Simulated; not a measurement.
Relaxation of a periodic cell of 36 atoms, H$_{3}$C$_{32}$N (surface graphene monolayer, adsorbate NH3), to a largest force component of 0.03 eV/Å in at most 60 steps.

Method: DFT PBE-D3(BJ), scalar-relativistic, plane waves, PAW. Settings: cutoff 420 eV, k mesh 2x2x1, gaussian smearing 0.05 eV, no spin polarisation.

```xyz
36
Lattice="9.8640 0.0000 0.0000 -4.9320 8.5425 0.0000 0.0000 0.0000 13.0000" Properties=species:S:1:pos:R:3
C 0.000 0.000 1.000
C 1.233 0.712 1.000
C -1.233 2.136 1.000
C 0.000 2.847 1.000
C -2.466 4.271 1.000
C -1.233 4.983 1.000
C -3.699 6.407 1.000
C -2.466 7.119 1.000
C 2.466 0.000 1.000
C 3.699 0.712 1.000
C 1.233 2.136 1.000
C 2.466 2.847 1.000
C 0.000 4.271 1.000
C 1.233 4.983 1.000
C -1.233 6.407 1.000
C 0.000 7.119 1.000
C 4.932 0.000 1.000
C 6.165 0.712 1.000
C 3.699 2.136 1.000
C 4.932 2.847 1.000
C 2.466 4.271 1.000
C 3.699 4.983 1.000
C 1.233 6.407 1.000
C 2.466 7.119 1.000
C 7.398 0.000 1.000
C 8.631 0.712 1.000
C 6.165 2.136 1.000
C 7.398 2.847 1.000
C 4.932 4.271 1.000
C 6.165 4.983 1.000
C 3.699 6.407 1.000
C 4.932 7.119 1.000
N 3.600 6.438 2.490
H 2.733 6.076 2.870
H 4.346 5.871 2.870
H 3.723 7.366 2.870
```

Q: Where does it end, and by what steps?

A: It converged. The force dipped under the threshold on the way, but the program's further checks kept it going. Limits of this set-up: slab without dipole correction, a typed lattice constant that wasn't relaxed here. After 41 steps the energy has fallen by 4.712 eV; H36 moved furthest, 2.33 Å. Parted: C31–N33 (1.49 → 3.38 Å).

| step | energy less start (eV) | largest force component (eV/Å) | accepted |
| --- | --- | --- | --- |
| 0 | 0.0000 | 6.814 | yes |
| 2 | -2.5978 | 2.040 | yes |
| 4 | -3.3664 | 2.490 | yes |
| 6 | -4.3556 | 1.014 | yes |
| 8 | -4.6553 | 0.175 | yes |
| 10 | -4.6874 | 0.046 | yes |
| 12 | -4.6658 | 0.948 | no |
| 14 | -4.6912 | 0.295 | no |
| 16 | -4.6934 | 0.077 | yes |
| 18 | -4.6951 | 0.073 | yes |
| 20 | -4.6838 | 0.648 | no |
| 22 | -4.6964 | 0.130 | yes |
| 24 | -4.6976 | 0.028 | yes |
| 26 | -4.6972 | 0.242 | no |
| 28 | -4.6989 | 0.039 | yes |
| 30 | -4.6999 | 0.069 | yes |
| 32 | -4.6923 | 0.606 | no |
| 34 | -4.7025 | 0.142 | yes |
| 36 | -4.7056 | 0.074 | yes |
| 38 | -4.7078 | 0.248 | yes |
| 40 | -4.7120 | 0.012 | yes |
| 41 | -4.7120 | 0.012 | yes |

```xyz
36
Lattice="9.8640 0.0000 0.0000 -4.9320 8.5425 0.0000 0.0000 0.0000 13.0000" Properties=species:S:1:pos:R:3
C -0.021 -0.022 0.820
C 1.212 0.690 0.824
C -1.254 2.113 0.825
C -0.021 2.825 0.826
C -2.487 4.249 0.825
C -1.254 4.961 0.826
C -3.720 6.385 0.821
C -2.487 7.097 0.824
C 2.445 -0.022 0.825
C 3.678 0.690 0.826
C 1.212 2.114 0.826
C 2.445 2.825 0.825
C -0.021 4.249 0.826
C 1.212 4.962 0.823
C -1.254 6.385 0.825
C -0.021 7.097 0.824
C 4.911 -0.022 0.824
C 6.144 0.690 0.823
C 3.678 2.114 0.825
C 4.911 2.825 0.825
C 2.445 4.249 0.822
C 3.678 4.961 0.817
C 1.212 6.385 0.820
C 2.445 7.097 0.814
C 7.377 -0.022 0.818
C 8.609 0.690 0.821
C 6.144 2.113 0.825
C 7.377 2.825 0.825
C 4.911 4.249 0.822
C 6.144 4.961 0.823
C 3.677 6.385 0.810
C 4.911 7.097 0.815
N 3.574 6.832 4.161
H 3.176 5.913 3.955
H 4.386 6.929 3.550
H 3.937 6.780 5.115
```

Whether the end is a true minimum wasn't checked by a vibrational analysis.

Time of the run: 5.8 min on 2 threads of Intel(R) Xeon(R) CPU @ 2.80GHz (Skylake/Cascade Lake), with other jobs on the host, peak memory 1.8 GiB.
